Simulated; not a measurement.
Reaction (cleavage of the Ge–Al bond): `[CH3][GeH2][AlH][Cl]` + CH₃NH₂ → `C[NH][GeH2][CH3]` + `[AlH2][Cl]`

Gas-phase electronic energies from the program, PBE0-D4/def2-TZVP geometries. CBS: MP2 limit from def2 TZ/QZ plus the TZ coupled-cluster correction, frozen cores. This one scheme is used for every species. DFT in def2-TZVPP. For Ge outer-core shells are correlated without core-valence functions, which leaves a few kJ/mol of doubt a bond. Scalar relativity is left out up to krypton. One conformer a species, not always the lowest.

Problem. Is it downhill or uphill in electronic energy at CCSD(T)/CBS, and by how much? (Best estimate.)

Solution. The calculation gave: Uphill: ΔE = +0.27 eV.

Problem. What do these levels give: ωB97M-V, r2SCAN, CCSD(T)/def2-TZVPP, HF/def2-QZVPP, SCS-MP2/def2-QZVPP, MP2/CBS(def2)? (Estimate.)

Solution. The program gave: ωB97M-V 0.25, r2SCAN 0.33, CCSD(T)/def2-TZVPP 0.24, HF/def2-QZVPP 0.15, SCS-MP2/def2-QZVPP 0.17, MP2/CBS(def2) 0.21 eV.

Largest T1 diagnostic among the species: 0.011.

From PBE to PBE0 (25 % exact exchange), in def2-TZVPP and without D4, ΔE moves by −0.03 eV.

Wall-clock times of runs on species here (4 to 13 atoms): PBE0-D4/def2-TZVPP single point (4 runs), 0.5 to 4.2 s each; CCSD(T)/def2-TZVPP single point (4 runs), 0.85 s to 4.8 min each. They ran on 2 to 4 threads of Arm Neoverse V1 or Intel Xeon Platinum 8259CL (where recorded). Some hosts were shared, so the times are rough. The program was a development build.
